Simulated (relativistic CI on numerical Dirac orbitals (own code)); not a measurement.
A reference radial Dirac CI calculation of No3+ gave the lowest total energy -36644.33993 Ha in 40 SCF steps, from this input:

```
atom No  Z=102  charge=3  electrons=99
nucleus A=259  rms_radius_fm=5.8989
hamiltonian dirac-coulomb  breit=on  qed=on  c_scale=1
orbitals kli  potential=per-configuration
slater_scale 1
correlation none
mixing on
grid step=0.0125 r_max=80.9
scf mixing=0.4 start=green max_iterations=150 tolerance=2e-08 node_fill=0.05
configurations
  [Rn] 5f13
  [Rn] 5f12 7s
  [Rn] 5f12 6d
end
```

One setting was then changed, and the output read:

```
SCF 1: [Rn] 5f13
 iter      energy (Ha)   residual   last orbital (Ha)
    1    -36662.545979   3.73e+00     -4.45480
    2    -36739.338997   1.32e+00     -2.66128
    3    -36744.920444   4.58e-01     -2.23416
    4    -36745.747068   1.91e-01     -2.25218
    5    -36745.896230   3.14e-02     -2.16638
    6    -36745.897120   9.05e-03     -2.15083
    7    -36745.899934   8.44e-04     -2.15544
    8    -36745.899900   1.12e-04     -2.15631
    9    -36745.899951   1.06e-04     -2.15633
   10    -36745.899928   3.69e-06     -2.15629
   11    -36745.899928   2.99e-06     -2.15629
   12    -36745.899927   7.50e-08     -2.15629
   13    -36745.899927   2.95e-08     -2.15629
   14    -36745.899927   2.46e-09     -2.15629
SCF 2: [Rn] 5f12 7s
 iter      energy (Ha)   residual   last orbital (Ha)
    1    -36667.177986   3.62e+00     -1.90368
    2    -36738.776438   1.34e+00     -1.31022
    3    -36744.582710   4.44e-01     -1.14502
    4    -36745.294405   2.52e-01     -1.13239
    5    -36745.465928   7.20e-02     -1.10864
    6    -36745.463312   2.19e-02     -1.09651
    7    -36745.469566   2.07e-03     -1.09880
    8    -36745.470648   2.14e-03     -1.09921
    9    -36745.470169   1.04e-05     -1.09889
   10    -36745.470163   2.04e-05     -1.09888
   11    -36745.470167   7.83e-07     -1.09888
   12    -36745.470167   8.76e-08     -1.09888
   13    -36745.470167   4.76e-09     -1.09888
SCF 3: [Rn] 5f12 6d
 iter      energy (Ha)   residual   last orbital (Ha)
    1    -36665.898067   3.63e+00     -2.57060
    2    -36738.778134   1.33e+00     -1.40601
    3    -36744.550936   4.47e-01     -1.13566
    4    -36745.264964   2.56e-01     -1.13593
    5    -36745.449956   7.49e-02     -1.09374
    6    -36745.449925   2.13e-02     -1.07236
    7    -36745.455968   1.25e-03     -1.07698
    8    -36745.456839   2.40e-03     -1.07780
    9    -36745.456348   8.51e-05     -1.07720
   10    -36745.456333   6.45e-06     -1.07717
   11    -36745.456331   7.51e-07     -1.07717
   12    -36745.456331   5.45e-07     -1.07717
   13    -36745.456331   7.59e-09     -1.07717
orbital energies (Ha): 5p3/2 -11.5871  5d3/2 -7.1633  5d5/2 -6.5757  6s -3.7403  6p1/2 -2.8098  6p3/2 -2.1563  5f5/2 -1.6925  5f7/2 -1.6036
configuration averages (Ha): Dirac-Coulomb, Breit, QED
  5f13                        -36745.899927   55.254761   39.773568
  5f12 7s                     -36745.470167   55.260311   39.776339
  5f12 6d                     -36745.456331   55.259442   39.774744
levels: no., configuration, term, J, E (cm-1), weight
   1 5f13                   2F*  7/2              0.0  1.00
   2 5f13                   2F*  5/2          18365.1  1.00
   3 5f12 6d                4F   9/2          68311.3  0.78
   4 5f12 6d                2K   15/2         73633.6  0.52
   5 5f12 6d                4G   11/2         74266.7  0.58
   6 5f12 6d                4F   7/2          75254.8  0.40
   7 5f12 7s                4H   13/2         76194.1  0.61
   8 5f12 6d                2F   5/2          77914.4  0.31
   9 5f12 7s                2H   11/2         78331.4  0.39
  10 5f12 6d                4K   17/2         78635.3  0.97
  11 5f12 7s                4H   13/2         79616.3  0.27
  12 5f12 6d                4G   9/2          79909.1  0.25
  13 5f12 6d                2I   11/2         81302.2  0.23
  14 5f12 7s                2F   7/2          82577.4  0.21
lowest total energy -36650.907460 Ha
end: converged
```

Problem. Which setting was changed?
A. SCF mixing
B. configuration list
C. start potential
D. nuclear radius

Solution. D. The nuclear radius 5.309 fm.
